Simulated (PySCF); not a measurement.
Isomers C₆H₅NP₂:

A. SMILES N#CC1=CP=C(C)P=C1
B. SMILES Cc1cpcpc1C#N
C. `InChI=1S/C6H5NP2/c1-5-6(4-7)9-3-2-8-5/h2-3H,1H3`
D. SMILES c1(C#N)pcc(C)cp1
E. SMILES CC1=PC=PC=C1C#N

Spectrum 1. $^{1}$H NMR (500 MHz, computed): δ 9.73 (m, 1H), 9.68 (m, 1H), 3.32 (m, 3H). $^{13}$C{$^{1}$H} NMR (computed): δ 189.7 (C), 169.8 (CH), 164.7 (CH), 149.2 (C), 123.7 (C), 31.1 (CH3).

Spectrum 2. $^{1}$H NMR (500 MHz, computed): δ 10.83 (m, 1H), 9.38 (m, 1H), 3.02 (s, 3H). $^{13}$C{$^{1}$H} NMR (computed): δ 191.4 (CH), 163.1 (CH), 153.8 (C), 144.0 (C), 125.1 (C), 31.7 (CH3).

Spectrum 3. $^{1}$H NMR (500 MHz, computed): δ 9.57 (m, 2H), 3.49 (m, 3H). $^{13}$C{$^{1}$H} NMR (computed): δ 223.5 (C), 167.4 (CH), 125.4 (C), 120.0 (C), 32.1 (CH3).

Spectrum 4. $^{1}$H NMR (500 MHz, computed): δ 11.04 (m, 1H), 9.79 (m, 1H), 3.29 (m, 3H). $^{13}$C{$^{1}$H} NMR (computed): δ 199.8 (CH), 181.7 (C), 168.6 (CH), 123.7 (C), 123.5 (C), 30.1 (CH3).

Spectrum 5. $^{1}$H NMR (500 MHz, computed): δ 9.28 (m, 2H), 2.83 (s, 3H). $^{13}$C{$^{1}$H} NMR (computed): δ 174.1 (C), 163.7 (CH), 147.2 (C), 125.7 (C), 31.5 (CH3).

- PBE0/pcSseg-1 with gauge-including orbitals
- coordinates at the GFN2-xTB level
- program: PySCF 2.14.0 with density-fitted response routines
- averaged over atoms made equivalent by symmetry, fast rotation or ring inversion, gas phase, one computed conformer, non-relativistic Hamiltonian

Chemical shifts δ = σref − σ; $^{1}$H, $^{13}$C against TMS, all at this level. Splittings of carbon signals by F and P are missing where no couplings were computed. Where no couplings were computed, multiplicities follow the n + 1 count of equivalent neighbours, and m marks all less simple cases (inequivalent or close neighbours, rings, F or P nearby). Shifts are as computed. Against solution values, carbons near 30 ppm lie about +3 ppm off and those near 130 ppm about +5 ppm. Of 1211 compounds with measured shifts, 218 miss one by over three times the rms of a fit or turn the order of signals round; such compounds aren't used in these exercises.

Which spectrum belongs to which compound?

## Answers

1–C, 2–B, 3–A, 4–E, 5–D.

- Spectrum 1 (C): 6 $^{13}$C signals; δC 123.7 is a nitrile carbon; δC 31.1 is a methyl carbon on an aromatic ring.
- Spectrum 2 (B): 6 $^{13}$C signals; δC 125.1 is a nitrile carbon; δC 31.7 is a methyl carbon on an aromatic ring.
- Spectrum 3 (A): 5 $^{13}$C signals; δC 125.4 is a nitrile carbon; δC 32.1 is a methyl carbon on an aromatic ring.
- Spectrum 4 (E): 6 $^{13}$C signals; δC 123.7 is a nitrile carbon; δC 30.1 is a methyl carbon on an aromatic ring.
- Spectrum 5 (D): 5 $^{13}$C signals; δC 125.7 is a nitrile carbon; δC 31.5 is a methyl carbon on an aromatic ring.

Timing: 5 timed runs behind this (PBE0/pcSseg-1 NMR shielding; inputs of 14 atoms) took 32 s to 1.9 min of wall time each (median 76 s), on one thread of various Arm Neoverse and Intel Xeon processors (where recorded). Some hosts were shared with other jobs, which can slow a run.
